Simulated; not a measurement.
The numbers below are computed, except where a source is named.
Species: Ca. Configuration: [Ar] 4s2.

Level of theory: scalar-relativistic Kohn-Sham, BLYP, spin-unpolarised, spherical densities, finite nucleus; Fermi nuclear charge, rms radius 3.4776 fm (a radial shooting solver on a logarithmic mesh with Libxc functionals).

Energy parts (hartree):
part                       energy
total                  -680.56296
kinetic                 685.23102
electron-nucleus      -1616.14050
Hartree                 286.57001
exchange-correlation    -36.22349

Orbitals (lengths in bohr, moments of r in powers of bohr; <r^-3> diverges for s and p1/2):
| orbital | occ. | eigenvalue (hartree) | <r^-3> | <r> | <r^2> |
|---|---|---|---|---|---|
| 1s | 2 | -145.2007 | - | 0.07684 | 0.007942 |
| 2s | 2 | -15.22232 | - | 0.3645 | 0.1574 |
| 2p | 6 | -12.30349 | 187.2 | 0.3278 | 0.1330 |
| 3s | 2 | -1.71890 | - | 1.156 | 1.545 |
| 3p | 6 | -1.01996 | 19.72 | 1.273 | 1.916 |
| 4s | 2 | -0.13283 | - | 3.997 | 18.42 |

The highest occupied level is 4s at -3.614 eV. Summed over all electrons, <r^2> = 52.56 bohr^2, which gives a Langevin (diamagnetic) susceptibility term of -41.6 x 10^-6 cm^3/mol. The electron density at the nucleus is 6196 e/bohr^3 (large components only).

Run time: the calculation behind this took 0.05 s of wall time on one thread (processor not recorded).
